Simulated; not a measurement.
Results of a calculation; reference values are marked as such.
All-electron atom: Gd II in [Xe] 4f7 6s1 6d1 (not the ground configuration).

Code: a radial shooting solver on a logarithmic mesh with Libxc functionals. Model: scalar-relativistic Kohn-Sham, PBE, spin-polarised, spherical densities, finite nucleus; open shells are filled with parallel spins first (spin-orbit coupling, left out, can overturn this in heavy ions); Fermi nuclear charge, rms radius 5.1569 fm.

Energy parts (hartree):
| part | energy |
|---|---|
| total | -11270.1087 |
| kinetic | 12100.0071 |
| electron-nucleus | -27464.7096 |
| Hartree | 4343.1721 |
| exchange-correlation | -248.5783 |

Orbitals (lengths in bohr, moments of r in powers of bohr; r(90%) holds 90 % of the orbital's charge):
orbital  occ.  eigenvalue (hartree)      <r^2>  r(90%)
1s up       1             -1841.365  0.0006549  0.0396
1s down     1             -1841.364  0.0006549  0.0396
2s up       1             -304.3786    0.01028   0.144
2s down     1             -304.3764    0.01028   0.144
2p up       3             -270.9327   0.008282   0.134
2p down     3             -270.9310   0.008282   0.134
3s up       1             -67.82911    0.06830   0.359
3s down     1             -67.73228    0.06817   0.358
3p up       3             -57.46487    0.06849   0.364
3p down     3             -57.36848    0.06833   0.363
3d up       5             -43.76708    0.05756   0.345
3d down     5             -43.69312    0.05738   0.344
4s up       1             -14.08039     0.3451   0.794
4s down     1             -13.85387     0.3451   0.794
4p up       3             -10.66422     0.3896   0.851
4p down     3             -10.43917     0.3898   0.851
4d up       5              -5.93678     0.4691   0.955
4d down     5              -5.71371     0.4710   0.957
5s up       1              -2.30581      1.957    1.90
5s down     1              -2.18541      2.019    1.93
5p up       3              -1.46220      2.652    2.23
5p down     3              -1.36973      2.753    2.28
4f up       7              -0.82243     0.9233    1.44
4f down     0              -0.62231      1.043    1.54
6s up       1              -0.46087      12.96    4.90
6s down     0              -0.40546      12.26    4.72
6d up       1              -0.14446      49.94    9.59

The highest occupied level is 6d up at -3.931 eV. The configuration is held as typed, so some empty levels lie below it. The density falls to 0.001 e/bohr^3 at r = 4.72 bohr. The electron density at the nucleus is 6.582e+05 e/bohr^3 (large components only). Spin moment in Bohr magnetons: 9. Summed over all electrons, <r^2> = 98.47 bohr^2, which gives a Langevin (diamagnetic) susceptibility term of -78 x 10^-6 cm^3/mol. The spin density at the nucleus is 44.08 e/bohr^3 (1s 0.17, 2s -0.92, 3s -16.67, 4s 2.36, 5s 16.04, 6s 43.10).

Timing: the run behind this took 0.36 s of wall time on one thread (processor not recorded).
